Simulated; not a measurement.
Starting geometry of a relaxation: Ga(Me)3, multiplicity 1.

```xyz
13

Ga    -0.0021    -0.0049     0.0001
C     -1.4649    -1.4552    -0.1472
H     -1.1664    -2.2276    -0.8881
H     -2.4177    -1.0540    -0.4612
H     -1.5748    -1.9741     0.7621
C     -0.1748     1.7417    -1.0962
H      0.6286     1.7816    -1.8114
H     -0.0760     2.6312    -0.4468
H     -1.1118     1.8024    -1.6138
C      1.6079    -0.2631     1.2608
H      1.9973     0.6871     1.5733
H      2.4135    -0.8237     0.7229
H      1.3412    -0.8416     2.1455
```
Charge 0, spin multiplicity 1.

Calculation: PBE0/def2-TZVP, unrestricted.

After 41 energy evaluations the energy has fallen by 5.20 kcal/mol and the intended bonds are there, in a shape that is trigonal planar. The end point (C1): minimum.

Final distances Ga1–C2 1.977 Å, Ga1–C6 1.977 Å, Ga1–C10 1.977 Å; angles at Ga1 120, 120, 120°.

No other multiplicity that converged ends lower. At the end point <S²> = 0.00. Bonds are judged by distance (1.2 times the sum of covalent radii, 1.32 for bridging hydrogen, 1.5 where pieces are held stiffly; atoms across a flat four-ring of two O, N, S or halogen bridges, and doubly bridged s-block atoms, are not joined).
